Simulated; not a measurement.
Results of a calculation; reference values are marked as such.
Species: Lu3+. Configuration: [Xe] 4f14. Level of theory: scalar-relativistic Kohn-Sham, XLYP, spin-polarised, spherical densities, finite nucleus; Fermi nuclear charge, rms radius 5.37 fm (a radial shooting solver on a logarithmic mesh with Libxc functionals).

X-ray form factor f0, the Fourier transform of the density (f0(0) = 68):

sin(theta)/lambda (1/angstrom)  f0 (electrons)
0.05                                    67.417
0.1                                     65.750
0.15                                    63.217
0.2                                     60.108
0.25                                    56.714
0.3                                     53.272
0.4                                     46.826
0.5                                     41.306
0.6                                     36.664
0.8                                     29.327
1                                       23.967
1.25                                    19.496
1.5                                     16.727
2                                       13.217

Timing: the calculation behind this took 0.4 s of wall time on one thread of Arm Neoverse N1. The host was shared with other jobs, which can slow a run.
